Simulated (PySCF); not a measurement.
Input of a run (PBE0-D3(BJ)/def2-SVP geometry optimisation, gas phase, def2 core potentials past Kr (PySCF 2.14.0)), started from GFN2-xTB:
```
{"job": {"xc": "PBE0", "basis": "def2-SVP", "d3": "d3bj", "grid": 1, "maxiter": 40, "kind": "geom"}, "charge": 0, "multiplicity": 1}
Ag    -0.274610     0.605140     0.065270
C     -0.017930     0.309540     2.016880
O      0.390000    -0.469140     2.732620
C     -0.094730    -0.047330    -1.861530
N     -0.002730    -0.398210    -2.953240
```

Output (energies in Eh, forces in Eh/bohr):
```
step   0  E = -352.72323765  max force = 0.032786
step   1  E = -352.72682190  max force = 0.010105
step   2  E = -352.73076443  max force = 0.018011
step   3  E = -352.73383475  max force = 0.020742
step   4  E = -352.73495202  max force = 0.010031
step   5  E = -352.73528308  max force = 0.003924
step   6  E = -352.73532081  max force = 0.001385
step   7  E = -352.73532922  max force = 0.000529
step   8  E = -352.73533683  max force = 0.001066
step   9  E = -352.73534271  max force = 0.001018
step  10  E = -352.73534461  max force = 0.000349
optimisation converged
```

**Question.** Summarise the run.

**Answer.** The energy falls by 7.6 kcal/mol over 11 energy and gradient evaluations, the largest force component goes from 0.0328 to 3.5e-04 Eh/bohr, and the atoms move by 0.501 Å rms after alignment. The bond that changes most is Ag1–C2 (ends: silver bonded to 2 C; carbon bonded to Ag and O), which lengthens by 0.042 Å. Bonds longer at the end by more than 0.005 Å: 2 of 4; shorter: 2. Among the angles that change most is Ag1–C2–O3, from 140.1° to 179.8°. The energy never rose by more than 1e-6 Eh on the way. The first step brought 30 % of the lowering.

**Question.** What are the final bond lengths?

**Answer.** Ag1–C2 2.032 Å, Ag1–C4 2.023 Å, C2–O3 1.124 Å, C4–N5 1.164 Å. Numbering counts from 1 in the input's order; the species is Ag(CO)(CN) (`N#[C][Ag]<-[C-]#[O+]`).

The run used 87 basis functions and 88 SCF cycles in all.

Whether it is a minimum is left open (no frequencies).

Run time: the PBE0-D3(BJ)/def2-SVP geometry optimisation behind this (5 atoms in its input) needed 30 s (wall time) on one thread (processor not recorded).
